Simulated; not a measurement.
Rf2+, 102 electrons, occupied as [Rn] 5f14 6d(up 0.5, down 0.5) 7s(up 1, down 0) (fractional occupations, a model configuration). Method: scalar-relativistic Kohn-Sham, SCAN, spin-polarised, spherical densities, finite nucleus; meta-GGA in the generalised Kohn-Sham scheme; Fermi nuclear charge, rms radius 5.95 fm (estimated from 0.836 A^(1/3) + 0.57 fm); computed with a radial shooting solver on a logarithmic mesh with Libxc functionals.

Normalised radial functions P(r) = r R(r), r in bohr:

```
   r/bohr * 6p up, o 6p down, + 6d up (the largest magnitude, 0.968, reaches the edge; | marks zero, & curves that meet)
0.0005655                             &
0.0007726                             &
 0.001055                             &
 0.001442                             &
  0.00197                             &
 0.002691                             &
 0.003677                             +&
 0.005023                             +&
 0.006862                             + &
 0.009374                             +  &
  0.01281                             +   &
   0.0175                             |+   &
   0.0239                             |+   &
  0.03265                             | + &
  0.04461                             | &+
  0.06095                          &  |   +
  0.08326                      &      |   +
   0.1137                        &    | +
   0.1554                           + |  &
   0.2123                       +     |         &
     0.29                         +   |    &
   0.3994                   &         |   +
   0.5456                &            |        +
   0.7454                             |  &+
    1.018                     +       |                     *o
    1.391           +                 |                          &
    1.901         +                   |                 &
    2.597            +                |      o*
    3.547                   +         | &
    4.846                         +   &
    6.621                            +&
    9.045                             &
```

6p up: eigenvalue -50.734 eV, 4 radial nodes at r = 0.0503, 0.143, 0.322, 0.709 bohr, <r> = 1.47 bohr, 90 % of the charge inside 2.12 bohr. 6p down: eigenvalue -50.327 eV, 4 radial nodes at r = 0.0503, 0.143, 0.322, 0.708 bohr, <r> = 1.45 bohr, 90 % of the charge inside 2.09 bohr. 6d up: eigenvalue -17.808 eV, 3 radial nodes at r = 0.131, 0.340, 0.836 bohr, <r> = 2.26 bohr, 90 % of the charge inside 3.42 bohr.

Timing: the run behind this took 0.28 s of wall time on one thread (processor not recorded).
